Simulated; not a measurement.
Consider the redistribution: `CO[SiH](N)S` + `[F][GeH2][SiH2][SiH3]` → `CO[SiH](N)[SiH3]` + `[F][GeH2][SiH2]S`.

Gas-phase electronic energies from the program, PBE0-D4/def2-TZVP geometries. CCSD(T)/CBS adds triple-zeta CCSD(T) − MP2 to the extrapolated MP2 energy (def2 sets, frozen cores). Functionals use def2-TZVPP. For Ge outer-core shells are correlated without core-valence functions, which leaves a few kJ/mol of doubt a bond. Scalar relativity is left out up to krypton. Each species was taken in one conformer, which may not be the lowest.

| level | ΔE (kJ/mol) | difference from CCSD(T)/CBS |
| --- | --- | --- |
| PBE-D4 | 30.9 | -4.0 |
| PBE0-D4 | 33.7 | -1.2 |
| ωB97M-V | 34.7 | -0.2 |
| PBE | 31.0 | -3.9 |
| SCS-MP2/def2-TZVPP | 34.8 | -0.1 |
| CCSD/def2-TZVPP | 35.7 | 0.8 |
| HF/def2-QZVPP | 35.8 | 0.9 |
| MP2/def2-QZVPP | 36.2 | 1.3 |
| SCS-MP2/def2-QZVPP | 34.4 | -0.5 |
| HF/CBS(def2) | 35.7 | 0.8 |
| CCSD(T)/CBS | 34.9 | 0 |

Largest T1 diagnostic among the species: 0.013.

CCSD(T)/CBS has its own doubt, a few kJ/mol and more with outer-core shells, so smaller differences from it don't rank the levels.

Wall-clock times of runs on species here (9 to 14 atoms): PBE-D4/def2-TZVPP single point (4 runs), 1.1 to 3.3 s each on 2 to 4 threads, plus one NVIDIA H100 GPU for one of the runs; PBE0-D4/def2-TZVP vibrational analysis, 72 s on 4 threads. They ran on various AMD EPYC processors. The hosts and some GPUs were shared, so the times are rough. The program was a development build.
